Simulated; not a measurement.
A nudged elastic band was laid between two geometries of CH5ClFNOSi (11 atoms, charge 0, multiplicity 1).

All numbers below come from RKS revPBE/6-31G.

```
movable images  : 5
climbing image  : yes
spring          : 5.0 eV/Å²
optimiser       : quadratic models (default)
start path      : through a guess of the saddle point
force threshold : 0.03 eV/Å
iteration limit : 60
end points      : relaxed
```

First end point:

```xyz
11
Properties=species:S:1:pos:R:3
C -1.582 -0.242 -0.133
N -0.407 0.638 -0.322
Si 1.194 0.322 0.303
O 1.724 -1.289 0.006
F 2.190 1.503 -0.423
Cl 1.458 0.505 2.456
H -1.241 -1.273 0.050
H -2.213 0.071 0.719
H -2.198 -0.248 -1.049
H -0.606 1.576 -0.667
H 1.747 -1.621 -0.920
```

Last end point:

```xyz
11
Properties=species:S:1:pos:R:3
C -1.574 -0.258 -0.189
N -0.385 0.589 -0.425
Si 1.177 0.359 0.322
O 1.711 -1.277 0.269
F 2.220 1.435 -0.497
Cl 1.327 0.824 2.443
H -2.144 -0.376 -1.127
H -1.250 -1.260 0.137
H -2.245 0.158 0.586
H -0.559 1.476 -0.898
H 1.789 -1.729 -0.601
```

Q: Which bonds break or form, and what moves?

A: No bond is made or broken. The dihedral H9–C1–N2–Si3 goes from -143 to 95°. The two ends are copies of one structure, up to a mirror image or an exchange of like atoms.

Q: What energy profile does the band end with?

A: The forces met the threshold. The highest image is number 3 of 0 to 6, 2.9 kJ/mol above the ends, which have the same energy within 2 meV. A vibrational analysis at the climbing image gives one clearly imaginary mode, 117i cm⁻¹: a first-order saddle point. Limits of this set-up: no polarisation functions.

```json
{"image": "0", "path coordinate (Å)": "0.00", "energy (kJ/mol)": "0.0", "dihedral H9–C1–N2–Si3 (°)": "-143"}
{"image": "1", "path coordinate (Å)": "0.49", "energy (kJ/mol)": "0.8", "dihedral H9–C1–N2–Si3 (°)": "-161"}
{"image": "2", "path coordinate (Å)": "0.99", "energy (kJ/mol)": "2.4", "dihedral H9–C1–N2–Si3 (°)": "-179"}
{"image": "3", "path coordinate (Å)": "1.48", "energy (kJ/mol)": "2.9", "dihedral H9–C1–N2–Si3 (°)": "164"}
{"image": "4", "path coordinate (Å)": "2.23", "energy (kJ/mol)": "2.0", "dihedral H9–C1–N2–Si3 (°)": "137"}
{"image": "5", "path coordinate (Å)": "2.98", "energy (kJ/mol)": "1.0", "dihedral H9–C1–N2–Si3 (°)": "114"}
{"image": "6", "path coordinate (Å)": "3.74", "energy (kJ/mol)": "0.0", "dihedral H9–C1–N2–Si3 (°)": "95"}
```

Q: What is the geometry of the highest image?

A: 
```xyz
11
Properties=species:S:1:pos:R:3
C -1.602 -0.227 -0.112
N -0.391 0.572 -0.407
Si 1.186 0.318 0.297
O 1.843 -1.264 0.108
F 2.171 1.510 -0.429
Cl 1.252 0.569 2.453
H -1.579 -1.211 -0.615
H -1.718 -0.391 0.974
H -2.491 0.320 -0.464
H -0.518 1.397 -0.990
H 1.912 -1.650 -0.794
```

Q: What are the harmonic wavenumbers there?

A: 117i, 44, 132, 174, 209, 256, 269, 312, 384, 396, 478, 656, 803, 820, 931, 1102, 1129, 1141, 1389, 1467, 1497, 1521, 2970, 3038, 3082, 3563, 3608 cm⁻¹.

The band took 9 iterations and of the order of 2.7 core-minutes.

Time of the run: 2.7 min on 1 thread of Arm Neoverse V2, on a shared host, peak memory 0.13 GiB.
